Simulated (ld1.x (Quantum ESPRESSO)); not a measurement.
Building the ultrasoft potential for caesium (Cs) (PBE, fully relativistic).

| Item | Value |
| --- | --- |
| Element | Cs |
| Generator | ld1.x (Quantum ESPRESSO) 7.5 |
| Type | ultrasoft |
| Functional | PBE |
| Relativity | fully relativistic |
| Frozen core | [Kr] 4d10 5s2 |
| Valence charge | 7 |
| Reference configuration | 5p6 5d0 6s0 6p0 (charge +1) |
| Partial waves | 6s (bound, empty): rcut 3.20, rcutus 4.00 bohr; 6s channel at 0.1 Ry: rcut 3.20, rcutus 4.00 bohr; 5p (bound): rcut 2.65, rcutus 3.00 bohr; 6p (bound, empty): rcut 2.65, rcutus 3.00 bohr; 5d (bound, empty): rcut 2.60, rcutus 3.35 bohr; 5d channel at 0.75 Ry: rcut 2.60, rcutus 3.35 bohr |
| Local potential | all-electron potential smoothed inside 2.40 bohr (lloc = -1) |
| Core correction | Bessel-smoothed model core, default radius (core density twice the valence density) |
| Augmentation charge | built from norm-conserving waves at rcut, not smoothed further |

Open shells are filled in proportion to 2j + 1 (rel_dist='average').

What the tests gave:

* Configuration tests: test run stopped at test 6 of 6 (negative rho), 3 before it not solved; not counted: 5p6 5d0 6s1 6p0 (solver errors, printed error -1.8 eV); 5p6 5d0 6s0.5 6p0 (solver errors, printed error -476 meV); 5p6 5d0.5 6s0.5 6p0 (solver errors, printed error -364 meV)
* Lowest eigenvalue of the overlap operator: -0.08 (s channel); it is negative, so in a basis up to 400 Ry S is not positive definite and the file is unfit for use

A Bessel basis up to 400 Ry misses an occupied level by 0.34 Ry, so cutoffs and ghosts were not judged. Its overlap operator is not positive definite in a basis up to 400 Ry (lowest eigenvalue s -0.08), so the file is unfit for use: the generalised eigenproblem breaks down once the basis is large enough, and its test numbers describe a broken file.

Generation and tests took about 2.5 s on one core of a shared server CPU.
